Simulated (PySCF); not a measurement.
Isomers of C7H7 (doublet state), one GFN2-xTB conformer each. Single-point energies are computed at B3LYP/pcH-1 (PySCF, gas phase, no added dispersion term), electronic only. GFN2-xTB treats the open shell by occupation alone, and not every SCF solution was tested for stability.

```
          SMILES  GFN2-xTB relative energy (kcal/mol)
[CH2]C#C/C=C/C=C                                 40.4
 C1=CC[C]2CC2=C1                                 37.2
  [C]1=CC=CC=CC1                                 34.2
  [C]1=CC=CCC=C1                                 32.1
  [C]1=CCC=CC=C1                                 28.2
 [CH]1C=CC=CC=C1                                  0.0
```

Conformers: `[CH2:1][C:2]#[C:3]/[CH:4]=[CH:5]/[CH:6]=[CH2:7]` (doublet state) with C4–C5–C6–C7 180°; `[C:1]1=[CH:2][CH:3]=[CH:4][CH:5]=[CH:6][CH2:7]1` (doublet state) with C1–C2–C3–C4 -30°, C3–C4–C5–C6 33°, C5–C6–C7–C1 -63°, C2–C1–C7–C6 63°; `[C:1]1=[CH:2][CH:3]=[CH:4][CH2:5][CH:6]=[CH:7]1` (doublet state) with C1–C2–C3–C4 -41°, C3–C4–C5–C6 72°, C4–C5–C6–C7 -62°, C2–C1–C7–C6 38°; `[C:1]1=[CH:2][CH2:3][CH:4]=[CH:5][CH:6]=[CH:7]1` (doublet state) with C1–C2–C3–C4 -72°, C2–C3–C4–C5 60°, C4–C5–C6–C7 -22°, C2–C1–C7–C6 30°.

Question: What does B3LYP/pcH-1 give for the same structures?

Answer: 
```tsv
SMILES	B3LYP/pcH-1 E (Eh)	B3LYP/pcH-1 (kcal/mol)	GFN2-xTB (kcal/mol)	point group
[CH]1C=CC=CC=C1	-270.91005	0.0	0.0	C2v
[CH2]C#C/C=C/C=C	-270.85317	35.7	40.4	–
[C]1=CCC=CC=C1	-270.85153	36.7	28.2	C1
[C]1=CC=CC=CC1	-270.84967	37.9	34.2	–
[C]1=CC=CCC=C1	-270.84961	37.9	32.1	C1
C1=CC[C]2CC2=C1	-270.82218	55.1	37.2	Cs
```

Both levels put the same isomer lowest; measured from each level's own lowest isomer, the values differ by up to 17.9 kcal/mol (C1=CC[C]2CC2=C1: 37.2 against 55.1). As drawn, the highest has a three-membered ring, which the lowest lacks. Neighbours under 5.0 kcal/mol apart ([CH2]C#C/C=C/C=C and [C]1=CCC=CC=C1; [C]1=CCC=CC=C1 and [C]1=CC=CC=CC1; [C]1=CC=CC=CC1 and [C]1=CC=CCC=C1) can change places with a better method, another conformer or zero-point energy.

Time and hardware: 6 timed runs behind this (inputs of 14 atoms) took 38 s to 1.7 min of wall time each (median 47 s), on one thread of Intel Xeon at 2.5 GHz (where recorded). Some hosts were shared with other jobs.
